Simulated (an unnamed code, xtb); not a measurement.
One start, two levels: SiCl2(OH)2, start shape: seesaw, trans Cl/Cl.

```xyz
7

Si     0.4899    -0.2984     0.0640
Cl     1.1650     1.1326     1.5702
Cl    -0.1852    -1.7295    -1.4423
O      0.3941     1.0370    -1.1619
H      0.6442     1.9145    -0.8326
O     -0.9550    -0.6954     1.0887
H     -1.5531    -1.3609     0.7140
```
Charge 0, spin multiplicity 1.

With GFN2-xTB (xtb) the first stationary point (minimum) lies 232.6 kJ/mol below the start; the intended bonds are there, in a shape that is tetrahedral; point group C2.

Task: What does B3LYP (VWN5)-D3(BJ)/def2-TZVP, restricted as run in the unnamed code give from the same start?

Result: The same connectivity: the first stationary point (minimum) lies 311.7 kJ/mol below the start; the intended bonds are there, in a shape that is tetrahedral; point group C2.
Bonds (Å): Si1–Cl2 2.054, Si1–Cl3 2.054, Si1–O4 1.619, Si1–O6 1.619, O4–H5 0.961, O6–H7 0.961; angles (°): Cl2–Si1–Cl3 106.8, Cl2–Si1–O4 110.2, Cl2–Si1–O6 112.0, Cl3–Si1–O4 112.0, Cl3–Si1–O6 110.2, O4–Si1–O6 105.8, Si1–O4–H5 118.8, Si1–O6–H7 118.8.  Bonds are judged by distance (1.2 times the sum of covalent radii, 1.32 for bridging hydrogen, 1.5 where pieces are held stiffly; atoms across a flat four-ring of two O, N, S or halogen bridges, and doubly bridged s-block atoms, are not joined).
